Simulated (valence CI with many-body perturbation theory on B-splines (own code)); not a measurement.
Values are calculated unless marked as measured or tabulated.
## Th XLII: magnetic and hyperfine properties of the levels

Level of theory: valence CI with perturbative core correlation (CI+MBPT): three valence electrons over a frozen Dirac-Fock core [Kr] 4d10, radial functions for each j: 8 s, 8 p, 9 d, 9 f, 6 g, 3 h, 2 i, with the one-electron correlation potential Σ1, the two-electron term Σ2, the three-electron term Σ3, Breit, model QED; selected CI, second order for the rest (own B-spline code, finite nucleus).

The last digits are not significant, and no measured levels were compared; by estimate large intervals hold to a few tenths of a per cent, small ones and those within an open d or f shell to about a per cent. Core correlation moves these levels by up to 7100 cm⁻¹, and in measured spectra 5 to 20 % of such shifts remained as error; rates that hang on mixing are uncertain with them. Only levels of the ground parity were solved; by the run's estimate the other parity begins above the list, which can be wrong where configurations are misplaced.

A/g_I is the dipole constant over the nuclear g factor μ/I (μ in nuclear magnetons, uniformly magnetised nucleus), B/Q the quadrupole constant per barn. Both hold the static response of the core; the bare values leave it out. Large factors of s and p1/2 electrons are usually good to 5 to 10 %; those of open d and f shells near neutrality can be off by tens of per cent, and small factors of p3/2, d and f electrons come from cancelling terms and can be off by a factor of two or in sign, in half-filled shells by more. B is blank for J = 1/2, where it vanishes, and for nearly pure S terms. Energies count from the lowest level.

Levels are named by their leading jj configuration (3d3/2^4 stands for four electrons in 3d with j = 3/2), which in mixed levels can hold well under half, so a name can repeat and another be missing. Letters in brackets count levels of one name in rising energy.

```
                     Level  E (cm⁻¹)      g  A/g_I (MHz)  A/g_I bare  B/Q (MHz/b)  B/Q bare
           (4f5/2^3) J=9/2         0  0.798        11400       11200         1900      1750
           (4f5/2^3) J=3/2     54706  0.768        11700       11300         -978      -898
           (4f5/2^3) J=5/2     88058  0.784        11400       11100         1720      1590
(4f5/2^2 4f7/2) J=11/2 [a]     88597  0.974         8500        8610         4000      3610
 (4f5/2^2 4f7/2) J=9/2 [a]    119320  0.999         8480        8690        -4000     -3680
    (4f5/2^2 4f7/2) J=13/2    133200  1.027         8000        8270        10500      9570
 (4f5/2^2 4f7/2) J=5/2 [a]    138380  0.973         8190        8270        -7840     -7200
 (4f5/2^2 4f7/2) J=3/2 [a]    140200  1.327         3200        4180        -3820     -3560
 (4f5/2^2 4f7/2) J=7/2 [a]    141500  1.001         8330        8530        -8730     -8010
    (4f5/2^2 4f7/2) J=15/2    160480  1.052         7830        8180        18300     16600
 (4f5/2^2 4f7/2) J=7/2 [b]    163890  1.058         6830        7100         4470      4030
     (4f5/2^2 4f7/2) J=1/2    183130  0.267        23700       22600                       
 (4f5/2^2 4f7/2) J=3/2 [b]    184300  1.063         7710        8100         2700      2520
(4f5/2^2 4f7/2) J=11/2 [b]    184520  1.055         7360        7680         6760      6030
 (4f5/2^2 4f7/2) J=5/2 [b]    184990  1.118         6730        7230         7610      7000
 (4f5/2^2 4f7/2) J=9/2 [b]    196440  1.111         6420        6870         6710      6050
(4f5/2 4f7/2^2) J=13/2 [a]    205570  1.019         7280        7450        10600      9680
 (4f5/2 4f7/2^2) J=9/2 [a]    231010  1.071         7130        7490        -5410     -4910
    (4f5/2 4f7/2^2) J=15/2    236100  1.069         6840        7160        16300     14900
 (4f5/2 4f7/2^2) J=7/2 [a]    237000  1.063         6520        6780        -7590     -6940
(4f5/2 4f7/2^2) J=11/2 [a]    240330  1.073         6420        6720         2720      2400
 (4f5/2 4f7/2^2) J=3/2 [a]    247970  1.251         2680        3300        -1380     -1220
 (4f5/2 4f7/2^2) J=5/2 [a]    263270  1.176         4970        5520        -8830     -8090
 (4f5/2^2 4f7/2) J=7/2 [c]    269340  1.319         3540        4520        14700     13300
 (4f5/2 4f7/2^2) J=9/2 [b]    269400  1.058         6380        6610         6780      6180
(4f5/2 4f7/2^2) J=11/2 [b]    276460  1.107         6560        7010         2190      1970
     (4f5/2 4f7/2^2) J=1/2    278010  0.385        19400       18300                       
(4f5/2 4f7/2^2) J=13/2 [b]    285150  1.055         7240        7550        10600      9750
    (4f5/2 4f7/2^2) J=17/2    291860  1.053         7110        7400        28700     26200
 (4f5/2 4f7/2^2) J=3/2 [b]    293120  1.006         8050        8230         7470      6770
 (4f5/2 4f7/2^2) J=5/2 [b]    305230  0.995         8870        9110         -471      -377
          (4f7/2^3) J=15/2    330300  1.070         6070        6320        15300     14000
       (4f7/2^3) J=9/2 [a]    330430  1.119         6100        6550         -955      -852
 (4f5/2 4f7/2^2) J=7/2 [b]    338790  1.046         5310        5380        21900     20000
 (4f5/2 4f7/2^2) J=7/2 [c]    352360  1.082         7430        7870         4860      4440
       (4f7/2^3) J=9/2 [b]    361210  1.076         6630        6960         1260      1220
           (4f7/2^3) J=3/2    371340  1.084         5860        6140        -9060     -8220
          (4f7/2^3) J=11/2    371700  1.106         5790        6140         3050      2800
           (4f7/2^3) J=5/2    388470  1.111         6910        7400        13800     12500
 (4f5/2 4f7/2^2) J=5/2 [c]    470610  0.889         9270        9120        19600     17800
```

Task: Take the isotope of mass number 229, with I = 5/2, μ = 0.46 μN and Q = 3.11 b. What is the hyperfine structure of (4f5/2^2 4f7/2) J=5/2 [a]?

Result: From the table A = 1510 MHz, B = -24400 MHz. Shifts from the centre of gravity in MHz: F = 0: -30300, F = 1: -22900, F = 2: -10400, F = 3: 2920, F = 4: 10400, F = 5: 3340.

The calculation behind this took 86 s of wall time on one thread of AMD EPYC 9R14 (Zen 4). The host was shared, so the time is rough.
